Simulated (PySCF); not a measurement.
Isomers of C6H9NO.

All values: PBE0/def2-SVPD (PySCF) at GFN2-xTB geometries, gas phase, one conformer each. Core orbitals are frozen in the response; Δα² is half the sum of the squared differences of the principal polarisabilities.

(1) Rank by HOMO–LUMO gap, lowest first.
A. `[CH3:1][C:2]1=[CH:3][C@H:4]([NH:5][CH:6]=[O:7])[CH2:8]1` with C3–C4–N5–C6 136°, C4–N5–C6–O7 0°
B. `[CH2:1]=[CH:2][CH2:3][C:4](=[CH2:5])[NH:6][CH:7]=[O:8]` with C1–C2–C3–C4 -113°, C2–C3–C4–C5 101°, C3–C4–N6–C7 -12°, C4–N6–C7–O8 2°
C. `[CH2:1]=[CH:2]/[N:3]=[CH:4]\[CH2:5][C:6]([CH3:7])=[O:8]` with C1–C2–N3–C4 -67°, N3–C4–C5–C6 127°, C4–C5–C6–C7 -90°
D. `[CH3:1][C:2](=[O:3])[N:4]1[CH2:5][CH:6]=[CH:7][CH2:8]1` with C1–C2–N4–C5 180°
E. `[CH2:1]=[CH:2][CH:3]([CH:4]=[CH2:5])[C:6]([NH2:7])=[O:8]` with C1–C2–C3–C4 -118°, C2–C3–C4–C5 118°, C2–C3–C6–N7 -121°, C3–C6–N7–H 180° and 0°
F. `[CH3:1][C:2]#[C:3][CH2:4][NH:5][C:6]([CH3:7])=[O:8]` with C3–C4–N5–C6 -121°, C4–N5–C6–C7 177°

(2) Rank by mean static polarisability, lowest first.
A. `[CH2:1]=[CH:2][CH2:3][C:4](=[CH2:5])[NH:6][CH:7]=[O:8]` with C1–C2–C3–C4 -113°, C2–C3–C4–C5 101°, C3–C4–N6–C7 -12°, C4–N6–C7–O8 2°
B. `[CH2:1]=[CH:2]/[N:3]=[CH:4]\[CH2:5][C:6]([CH3:7])=[O:8]` with C1–C2–N3–C4 -67°, N3–C4–C5–C6 127°, C4–C5–C6–C7 -90°
C. `[CH3:1][C:2](=[O:3])[N:4]1[CH2:5][CH:6]=[CH:7][CH2:8]1` with C1–C2–N4–C5 180°
D. `[CH2:1]=[CH:2][C:3](=[O:4])[N:5]([CH3:6])[CH:7]=[CH2:8]` with C1–C2–C3–O4 -35°, C2–C3–N5–C6 172°, C3–N5–C7–C8 175°
E. `[CH:1]#[C:2][CH2:3][C:4](=[O:5])[NH:6][CH2:7][CH3:8]` with C2–C3–C4–O5 -149°, C3–C4–N6–C7 -176°, C4–N6–C7–C8 112°

(3) Rank by HOMO energy, highest first.
A. `[CH:1]#[C:2][CH2:3][C:4](=[O:5])[NH:6][CH2:7][CH3:8]` with C2–C3–C4–O5 -149°, C3–C4–N6–C7 -176°, C4–N6–C7–C8 112°
B. `[CH3:1][C:2](=[O:3])[N:4]1[CH2:5][CH:6]=[CH:7][CH2:8]1` with C1–C2–N4–C5 180°
C. `[CH3:1][C:2]#[C:3][CH2:4][NH:5][C:6]([CH3:7])=[O:8]` with C3–C4–N5–C6 -121°, C4–N5–C6–C7 177°
D. `[CH2:1]=[CH:2][C:3](=[O:4])[N:5]([CH3:6])[CH:7]=[CH2:8]` with C1–C2–C3–O4 -35°, C2–C3–N5–C6 172°, C3–N5–C7–C8 175°
E. `[CH2:1]=[C:2]1[CH2:3][C@@H:4]1[NH:5][C:6]([CH3:7])=[O:8]` with C3–C4–N5–C6 143°, C4–N5–C6–C7 179°
F. `[CH3:1][CH2:2][O:3][CH2:4]/[CH:5]=[CH:6]\[C:7]#[N:8]` with C1–C2–O3–C4 -177°, C2–O3–C4–C5 -71°, O3–C4–C5–C6 139°

Results:

(1) C (5.46 eV), B (6.26 eV), D (6.87 eV), E (7.06 eV), A (7.18 eV), F (7.60 eV).

(2) C (11.65 Å³), E (12.02 Å³), B (12.52 Å³), A (12.80 Å³), D (13.23 Å³).

(3) D (-6.69 eV), B (-6.83 eV), E (-7.05 eV), C (-7.20 eV), A (-7.36 eV), F (-7.93 eV).

All values together:

| SMILES | μ (D) | HOMO (eV) | LUMO (eV) | α (Å³) | Δα (Å³) |
| --- | --- | --- | --- | --- | --- |
| C=C/N=C\CC(C)=O | 2.50 | -6.74 | -1.29 | 12.52 | 6.16 |
| C=CC(=O)N(C)C=C | 2.50 | -6.69 | -1.27 | 13.23 | 8.87 |
| CCOC/C=C\C#N | 3.35 | -7.93 | -1.67 | 12.18 | 5.36 |
| C=C[C@H]1CCNC1=O | 4.03 | -7.07 | -0.07 | 11.55 | 2.81 |
| CC1=C[C@H](NC=O)C1 | 4.51 | -7.09 | 0.09 | 12.21 | 5.88 |
| C=C1C[C@@H]1NC(C)=O | 3.80 | -7.05 | -0.27 | 12.55 | 5.16 |
| C#CCC(=O)NCC | 3.42 | -7.36 | 0.36 | 12.02 | 4.35 |
| C=CCC(=C)NC=O | 3.18 | -6.83 | -0.57 | 12.80 | 5.34 |
| CC(=O)N1CC=CC1 | 4.13 | -6.83 | 0.04 | 11.65 | 4.99 |
| CC#CCNC(C)=O | 4.07 | -7.20 | 0.40 | 12.49 | 6.40 |
| C=CC(C=C)C(N)=O | 3.57 | -7.28 | -0.22 | 12.51 | 1.68 |

Conformers: `[CH2:1]=[CH:2]/[N:3]=[CH:4]\[CH2:5][C:6]([CH3:7])=[O:8]` with C1–C2–N3–C4 -67°, N3–C4–C5–C6 127°, C4–C5–C6–C7 -90°; `[CH2:1]=[CH:2][C:3](=[O:4])[N:5]([CH3:6])[CH:7]=[CH2:8]` with C1–C2–C3–O4 -35°, C2–C3–N5–C6 172°, C3–N5–C7–C8 175°; `[CH3:1][CH2:2][O:3][CH2:4]/[CH:5]=[CH:6]\[C:7]#[N:8]` with C1–C2–O3–C4 -177°, C2–O3–C4–C5 -71°, O3–C4–C5–C6 139°; `[CH2:1]=[CH:2][C@H:3]1[CH2:4][CH2:5][NH:6][C:7]1=[O:8]` with C1–C2–C3–C4 -9°, C2–C3–C4–C5 90°, C3–C4–C5–N6 26°, C4–C5–N6–C7 -18°, C5–N6–C7–O8 -178°; `[CH3:1][C:2]1=[CH:3][C@H:4]([NH:5][CH:6]=[O:7])[CH2:8]1` with C3–C4–N5–C6 136°, C4–N5–C6–O7 0°; `[CH2:1]=[C:2]1[CH2:3][C@@H:4]1[NH:5][C:6]([CH3:7])=[O:8]` with C3–C4–N5–C6 143°, C4–N5–C6–C7 179°; `[CH:1]#[C:2][CH2:3][C:4](=[O:5])[NH:6][CH2:7][CH3:8]` with C2–C3–C4–O5 -149°, C3–C4–N6–C7 -176°, C4–N6–C7–C8 112°; `[CH2:1]=[CH:2][CH2:3][C:4](=[CH2:5])[NH:6][CH:7]=[O:8]` with C1–C2–C3–C4 -113°, C2–C3–C4–C5 101°, C3–C4–N6–C7 -12°, C4–N6–C7–O8 2°; `[CH3:1][C:2](=[O:3])[N:4]1[CH2:5][CH:6]=[CH:7][CH2:8]1` with C1–C2–N4–C5 180°; `[CH3:1][C:2]#[C:3][CH2:4][NH:5][C:6]([CH3:7])=[O:8]` with C3–C4–N5–C6 -121°, C4–N5–C6–C7 177°; `[CH2:1]=[CH:2][CH:3]([CH:4]=[CH2:5])[C:6]([NH2:7])=[O:8]` with C1–C2–C3–C4 -118°, C2–C3–C4–C5 118°, C2–C3–C6–N7 -121°, C3–C6–N7–H 180° and 0°.

Run times: 11 timed runs behind this (TDDFT PBE0/def2-SVPD; inputs of 17 atoms) needed 40 to 76 s of wall time each (median 45 s), on one thread of various Arm Neoverse and Intel Xeon processors (where recorded). Some hosts were shared with other jobs, which can slow a run.
